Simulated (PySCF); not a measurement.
Relaxed structures of CHBSSe, closed shell (PBE0-D4/def2-TZVP; forces vanish, vibrations not checked; lower isomers may exist, and structures with a doubtful reference or unclear bonds are left out; Å). PySCF 2.14 with density fitting (its default auxiliary sets; JK sets also for MP2 and CCSD(T)); basis: def2-TZVPP; cores frozen in the correlated methods. Filled d shells of the heavier atoms are correlated. The def2 sets are not built for correlating such inner shells, so the correlated values are less sure here.

Question: Rank them by CCSD(T) energy, lowest first, and give each one's height above the lowest. Links in brackets join atoms within 1.22 times the sum of their covalent radii (1.1 for two metals). (To be estimated.)
A.
CHBSSe ([SeH][C]1[B][S]1)
```
5
angstrom
Se -2.0445 -1.4136 0.8364
C -0.8622 -0.2562 0.0895
B 0.3715 0.7064 0.2540
S -0.6544 0.3078 -1.4339
H -1.4621 -1.2890 2.1879
```
B.
CHBSSe ([BH][C][S][Se])
```
5
angstrom
Se -1.9592 0.8616 -2.8106
C 0.4350 0.7617 -0.8163
B 1.1883 0.1274 0.1111
S -0.2961 1.6884 -1.8714
H 1.8349 -0.4296 0.9134
```
C.
CHBSSe ([Se][C]1[BH][S]1)
```
5
angstrom
Se -1.8446 -1.0302 1.0677
C -0.5586 -0.2523 0.1880
B 0.8044 0.2735 -0.0782
S -0.3261 0.5340 -1.4114
H 1.9253 0.4678 0.2341
```
D.
CHBSSe ([S][C]1[BH][Se]1)
```
5
angstrom
Se -0.4508 0.4873 -1.5680
C -0.5298 -0.3033 0.3295
B 0.7579 0.2701 -0.1303
S -1.6392 -0.9932 1.2101
H 1.8836 0.4961 0.1490
```

Answer: By the calculation: D (0.000 eV), C (0.136 eV), B (1.926 eV), A (2.725 eV). Heights count from the lowest.

No T1 diagnostic of these runs exceeds 0.028. The T1 diagnostic is large here, which may signal multireference character or strong orbital relaxation, so CCSD(T) is less sure. The restricted Hartree–Fock reference is unstable towards an unrestricted one at one or more of these structures.

For scale, one of the runs: CCSD(T)/def2-TZVPP, 166 basis functions, launched by `OMP_NUM_THREADS=2 python run.py`. The run took 8.7 min on 2 CPU threads of an Arm Neoverse V1 (shared host), with 1.7 GiB of host memory at its peak.
